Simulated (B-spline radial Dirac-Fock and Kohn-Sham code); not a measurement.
**Compton profile of Bk⁹⁺**

System: berkelium as Bk⁹⁺ in the configuration 1s2 2s2 2p6 3s2 3p6 3d10 4s2 4p6 4d10 4f14 5s2 5p6 5d10 5f6 6s2 6p2.

The run's input, task.json:

```json
{"items": [{
  "Z": 97,
  "q": 9,
  "cfg": [[1, 0, 2], [2, 0, 2], [2, 1, 6], [3, 0, 2], [3, 1, 6], [3, 2, 10], [4, 0, 2], [4, 1, 6], [4, 2, 10], [4, 3, 14], [5, 0, 2], [5, 1, 6], [5, 2, 10], [5, 3, 6], [6, 0, 2], [6, 1, 2]],
  "A": 247,
  "rrms": 5.8153,
  "do": ["scatter"],
  "s": [0.0, 0.05, 0.1, 0.15, 0.2, 0.25, 0.3, 0.35, 0.4, 0.45, 0.5, 0.6, 0.7, 0.8, 0.9, 1.0, 1.1, 1.2, 1.4, 1.6, 1.8, 2.0, 2.5, 3.0, 3.5, 4.0, 5.0, 6.0],
  "pz": [0, 0.1, 0.14, 0.21, 0.3, 0.42, 0.61, 0.87, 1.2, 1.8, 2.6, 3.7, 5.3, 7.6, 11.0, 16.0, 22.0, 32.0, 46.0, 66.0, 95.0],
  "hv_scatter": [1000, 2000, 5000, 8047.8, 17479.3, 30000, 100000, 200000]
}]}
```

Run with: `python xray_run.py task.json out`

These are calculated numbers from a radial finite-basis atomic code; the model is the impulse approximation on relativistic Hartree-Fock (Dirac-Fock) wave functions, averaged over the configuration. pz is in atomic units of momentum; subshell profiles are per electron, for a selection of subshells; open shells are spread over both j values by their weights.

```tsv
pz	J total	J 3d5/2	J 4d5/2	J 6p3/2
0	7.351	0.0236	0.0557	0.321
0.14	7.331	0.0236	0.0557	0.321
0.21	7.307	0.0236	0.0557	0.321
0.3	7.262	0.0236	0.0557	0.320
0.42	7.179	0.0236	0.0557	0.317
0.61	7.002	0.0236	0.0557	0.304
0.87	6.693	0.0236	0.0557	0.264
1.2	6.265	0.0236	0.0557	0.187
1.8	5.574	0.0236	0.0557	0.0631
2.6	4.720	0.0236	0.0554	0.0257
3.7	3.458	0.0236	0.0540	0.0189
5.3	2.354	0.0235	0.0476	0.00384
7.6	1.679	0.0232	0.0305	0.00254
11	1.005	0.0215	0.00951	0.000584
16	0.5196	0.0163	0.00243	0.000284
22	0.2764	0.00917	0.00217	0.000109
32	0.1179	0.00263	0.000875	2.05e-05
46	0.04614	0.000413	0.000147	1.59e-05
66	0.01713	3.85e-05	1.36e-05	4.89e-06
95	0.006292	2.41e-06	< 1e-6	< 1e-6
```

J(0) = 7.351. The 6s1/2 subshell gives the largest part, 12 %.

Mean momentum ⟨p⟩ by subshell (a.u.): 1s1/2 124, 2s1/2 43.9, 2p1/2 56.7, 2p3/2 44.0, 3s1/2 21.5, 3p1/2 25.6, 3p3/2 21.8, 3d3/2 26.2, 3d5/2 25.1, 4s1/2 11.6, 4p1/2 13.0, 4p3/2 11.5, 4d3/2 13.0, 4d5/2 12.5, 4f5/2 13.8, 4f7/2 13.6, 5s1/2 5.92, 5p1/2 6.38, 5p3/2 5.66, 5d3/2 5.87, 5d5/2 5.65, 5f5/2 5.06, 5f7/2 4.97, 6s1/2 2.89, 6p1/2 3.01, 6p3/2 2.69.
